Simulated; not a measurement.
Isoelectronic series with 53 electrons, all held in the configuration [Kr] 4d10 5s2 5p5, which need not be the ground one along the series. Calculated with a radial shooting solver on a logarithmic mesh with Libxc functionals: scalar-relativistic Kohn-Sham, r2SCAN, spin-unpolarised, spherical densities, finite nucleus; meta-GGA in the generalised Kohn-Sham scheme; Fermi nuclear charge, rms radius of each element as measured or else 0.836 A^(1/3) + 0.57 fm. Total energies (hartree) and mean radii <r> (bohr):

ion    E (hartree)      5p      5s
I      -7117.11262   2.462   1.984
Ba3+    -8134.3608   1.831   1.613
Pr6+    -9229.9053   1.514   1.375
Sm9+   -10404.9565   1.306   1.206
Tb12+  -11661.1300   1.155   1.077
Er15+  -13000.0732   1.038  0.9744
Lu18+  -14423.8640  0.9445  0.8901
W21+   -15934.8029  0.8672  0.8194
Ir24+  -17535.2957  0.8021  0.7589
Hg27+  -19228.1194  0.7462  0.7065
Bi30+  -21016.4077  0.6977  0.6604
Rn33+  -22903.3473  0.6552  0.6196
Ac36+  -24893.5699  0.6174  0.5830
U39+   -26990.2371  0.5837  0.5500

Timing: 14 timed runs behind this needed 0.15 to 0.2 s of wall time each (median 0.17 s), on one thread (processor not recorded).
